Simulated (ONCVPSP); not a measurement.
## What one change does to a pseudopotential (thorium, ONCV)

thorium (Th), optimised norm-conserving Vanderbilt (ONCV), made with ONCVPSP 4.0.1 (PBE, fully relativistic). Core [Xe] 4f14 5d10, reference 6s2 6p6 6d2 7s1 7p1. Waves: 6s+7s: rc 2.40 bohr, ncon 3, nbas 8, qcut 6.1 1/bohr, 2 projectors; 6p+7p: rc 2.55 bohr, ncon 4, nbas 8, qcut 5.7 1/bohr, 2 projectors; 6d: rc 4.00 bohr, ncon 5, nbas 9, qcut 3.6 1/bohr, 3 projectors, debl 0.7 Ha; f scattering state at 0.05 Ha: rc 2.40 bohr, ncon 4, nbas 9, qcut 4 1/bohr, local. Local part: the f channel. Core correction: none.

Open shells are filled in proportion to 2j + 1.

In the f channel the program set the typed energies aside and used -0.171 Ha (j = l + 1/2; the other j can differ).

All-electron outer shells of the reference configuration (PBE, scalar-relativistic, ld1.x):

```csv
shell,level (eV),outermost node (bohr),outermost maximum (bohr)
5d,-92.23,0.44,0.83
6s,-47.22,0.81,1.42
6p,-24.64,0.93,1.67
7s,-5.21,1.81,3.49
6d,-4.11,1.12,2.40
7p,-1.86,2.26,4.77
```

Change: all radii scaled by about 1.28 (s 3.08, p 3.26, d 5.12, f 3.08 bohr).

Cutoffs: the cutoffs (Ha) at which the residual kinetic energy of the hardest occupied pseudo-wave falls to 1 and 0.1 mHa per electron; they do not see the model core or the augmentation charge, which bear on the density cutoff. Errors are all-electron minus pseudo energies relative to the spin-unpolarised reference configuration.

Problem. Predict the effect on cutoff, ghosts and configuration errors.

Solution. The potential gets softer (11 Ha and 13 Ha → 9.2 Ha and 11 Ha); the bound ghosts move from p, s to d, p, s; the lowest positive-energy flag moves from s at 5.3 eV to none; of the 3 tests that both files solve, the error grows in 3 and shrinks in 0 by more than 15 % and 0.3 meV (median size 0.2 → 1.7 meV). A larger radius leaves more room for a smooth pseudo-wave, so fewer plane waves are needed. More of the atom is replaced by a form fitted at one configuration, so other configurations suffer.

```tsv
quantity	base	changed
cutoff, loose	11 Ha	9.2 Ha
cutoff, tight	13 Ha	11 Ha
loose cutoff by channel	s 11 Ha, p 10 Ha, d 4.5 Ha	s 9.2 Ha, p 6.6 Ha, d 3.7 Ha
bound ghosts	s, p3/2, p1/2	s, p3/2, d5/2, p1/2, d3/2
GHOST(+) flags under 300 eV	s at 5.3 eV, d5/2 at 111.4 eV	none
tests counted (converged, no solver errors)	3 of 4	3 of 4
error for 6s2 6p6 6d2 7s2 7p0, meV [ΔE -3.19 eV]	+0.2	-0.6
error for 6s2 6p6 6d2 7s1 7p0, meV [ΔE 3.70 eV]	+0.2	+1.7
error for 6s2 6p6 6d3 7s1 7p0, meV [ΔE -1.77 eV]	-0.4	+13
```

Base: The cutoffs count occupied waves only; projector 1 of the f channel, the hardest unoccupied one, needs 63 Ha at the loose tolerance. Tests not counted: 6s2 6p6 6d2 7s0 7p0 (solver warning, printed error -1.8 meV). Changed file: The cutoffs count occupied waves only; projector 1 of the f channel, the hardest unoccupied one, needs 33 Ha at the loose tolerance. Tests not counted: 6s2 6p6 6d2 7s0 7p0 (no result). A true bound ghost makes a file unfit for plane-wave use even where its test errors are small: the radial tests pick states by their node count and pass the ghost by.

Of two timed runs behind this, the shorter took 9.2 s of wall time and the longer 11 s, on one thread (processor not recorded).
